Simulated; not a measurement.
Results of a calculation; reference values are marked as such.
The fermium ion Fm35+, configuration [Kr] 4d10 4f14 5s2 5p3 (the NIST ground configuration).

Code: a radial shooting solver on a logarithmic mesh with Libxc functionals. Model: scalar-relativistic Kohn-Sham, PBE, spin-unpolarised, spherical densities, finite nucleus; Fermi nuclear charge, rms radius 5.89 fm (estimated from 0.836 A^(1/3) + 0.57 fm).

Energy parts (eV):
part                       energy
total                  -928344.33
kinetic                1137532.93
electron-nucleus      -2315745.28
Hartree                 263594.28
exchange-correlation    -13726.25

Orbitals (lengths in bohr, moments of r in powers of bohr; r(max) is where P^2 peaks):
| orbital | occ. | eigenvalue (eV) | r(max) |
|---|---|---|---|
| 1s | 2 | -143700.1 | 0.006920 |
| 2s | 2 | -28680.77 | 0.04225 |
| 2p | 6 | -23279.25 | 0.03707 |
| 3s | 2 | -8244.390 | 0.1202 |
| 3p | 6 | -6771.111 | 0.1251 |
| 3d | 10 | -5657.317 | 0.1027 |
| 4s | 2 | -2972.551 | 0.2657 |
| 4p | 6 | -2487.204 | 0.2875 |
| 4d | 10 | -2059.036 | 0.2889 |
| 4f | 14 | -1631.038 | 0.2451 |
| 5s | 2 | -1419.791 | 0.5224 |
| 5p | 3 | -1239.956 | 0.5725 |
| 5d | 0 | -1066.774 | 0.6109 |
| 6s | 0 | -840.8083 | 0.9013 |

The highest occupied level is 5p at -1240.0 eV. The electron density at the nucleus is 1.369e+07 e/bohr^3 (large components only). The density falls to 0.001 e/bohr^3 at r = 1.28 bohr. For comparison, the ionisation energy in NIST's Atomic Spectra Database is 1230 eV (theoretical). In exact Kohn-Sham theory the highest level is minus the ionisation energy, but local and semilocal functionals leave it too shallow, through self-interaction and a potential that decays too fast; potentials with the right tail come closer.

Beside tabulated values, note that spin-unpolarised runs miss the spin-polarisation part of the exchange energy of open shells, and scalar-relativistic runs lack spin-orbit coupling.

Run time: the calculation behind this needed 0.18 s on one thread (processor not recorded).
